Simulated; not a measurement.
Reaction (isomerisation): `COC#C[SiH3]` → `O=C1CC[SiH2]1`

Isolated molecules relaxed with PBE0-D4/def2-TZVP; ΔE leaves out vibrations. CBS: MP2 limit from def2 TZ/QZ plus the TZ coupled-cluster correction, frozen cores. Functionals use def2-TZVPP.

```json
{"species": "`COC#C[SiH3]`", "LC-ωPBE energy (Eh)": "-482.41720"}
{"species": "`O=C1CC[SiH2]1`", "LC-ωPBE energy (Eh)": "-482.47714"}
```

(1) Work out ΔE.

Largest T1 diagnostic among the species: 0.015.

## Answers

(1) ΔE = (-482.47714) − (-482.41720) = -0.05994 Eh = -157.4 kJ/mol. CCSD(T)/CBS gives -134.4 kJ/mol.

Leaving LDA and LC-ωPBE aside and taking each functional with its dispersion term where it has one, the values, not all of them listed here, spread over 33.9 kJ/mol, from revPBE-D4 to B2PLYP. LDA lies −13.6 kJ/mol from PBE without D4. In def2-TZVPP, CCSD(T) changes the Hartree–Fock value by −32.6 kJ/mol (the triples alone add −2.6 kJ/mol) and MP2 changes it by −29.1 kJ/mol.

Wall-clock times of runs on species here (11 atoms): revPBE-D4/def2-TZVPP single point (2 runs), 1.4 to 2.5 s each; PBE0-D4/def2-TZVP vibrational analysis (2 runs), 2.2 to 2.4 min each. They ran on 4 threads of virtual AMD Turin (where recorded). Some hosts were shared, and the program was a development build.
